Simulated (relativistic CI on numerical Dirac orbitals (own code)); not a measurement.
# Electric-dipole transitions in Ts106+

These numbers are calculated, not measured: Dirac-Coulomb-Breit CI, orbitals from a KLI potential per configuration, a model potential for QED, unscaled Slater integrals (own radial code, finite nucleus).

Configuration list (outside the closed core [Ne]): 3s, 3p, 3d, 4s, 4p, 4d, 4f, 5s, 5p, 5d, 5f, 5g, 6s, 6p, 6d. Levels of other configurations are missing.

```
λ vac (Å)            Lower            Upper   A (s⁻¹)  E lower (Ry)  E upper (Ry)
   1.0849    3d 2D_5/2 [5]  5f 2F°_7/2 [19]  6.24e+14        389.22       1229.16
   1.4196   3p 2P°_3/2 [3]   4d 2D_5/2 [10]  8.86e+14        314.79        956.72
   1.4657    3d 2D_3/2 [4]  4f 2F°_5/2 [11]  1.85e+15        338.91        960.64
   1.5685    3d 2D_5/2 [5]  4f 2F°_7/2 [12]  1.82e+15        389.22        970.21
   1.8843   3p 2P°_3/2 [3]    4s 2S_1/2 [6]  6.43e+14        314.79        798.41
   2.8741   3p 2P°_1/2 [2]    3d 2D_3/2 [4]  2.00e+14         21.85        338.91
   2.8948    3s 2S_1/2 [1]   3p 2P°_3/2 [3]  2.56e+14          0.00        314.79
   3.0747   4p 2P°_3/2 [8]   5d 2D_5/2 [17]  1.72e+14        925.86       1222.24
   3.1503    4d 2D_3/2 [9]  5f 2F°_5/2 [18]  3.20e+14        934.95       1224.22
   3.3449   4d 2D_5/2 [10]  5f 2F°_7/2 [19]  3.37e+14        956.72       1229.16
   3.3906  4f 2F°_5/2 [11]   5g 2G_7/2 [20]  5.56e+14        960.64       1229.40
   3.4772  4f 2F°_7/2 [12]   5g 2G_9/2 [21]  5.57e+14        970.21       1232.28
   4.1894   4p 2P°_3/2 [8]   5s 2S_1/2 [13]  2.03e+14        925.86       1143.38
   7.1261   4p 2P°_1/2 [7]    4d 2D_3/2 [9]  5.57e+13        807.08        934.95
   7.1498    4s 2S_1/2 [6]   4p 2P°_3/2 [8]  5.92e+13        798.41        925.86
   7.8937  5p 2P°_3/2 [15]   6s 2S_1/2 [22]  7.79e+13       1206.61       1322.05
   14.366  5p 2P°_1/2 [14]   5d 2D_3/2 [16]  1.86e+13       1147.60       1211.03
   14.413   5s 2S_1/2 [13]  5p 2P°_3/2 [15]  1.87e+13       1143.38       1206.61
   25.412  6p 2P°_1/2 [23]   6d 2D_3/2 [25]  7.34e+12       1324.40       1360.26
   25.506   6s 2S_1/2 [22]  6p 2P°_3/2 [24]  7.20e+12       1322.05       1357.78
```

Terms are leading LS components. Brackets give the number of a level in order of energy, since labels repeat. The list gives strong lines, with weight on those to low levels, without lines whose two gauges differ by over a factor of 2.5. Levels whose partners in the same complex of configurations lie outside the list can be far off, and so can their lines. Rates are taken at the computed energies, electric ones in the length gauge.

At this charge energies of transitions that change n are usually good to better than 1 %, and those within a shell (Δn = 0) to a few per cent.

Question: From the table, what is the radiative lifetime of 5f 2F°_7/2?

Answer: The listed rates from this level add up to about 9.62e+14 s⁻¹, 100 % of its decay; with all channels τ = 1.04e-15 s.

The run behind this took 0.78 s (wall time) on one thread (processor not recorded).
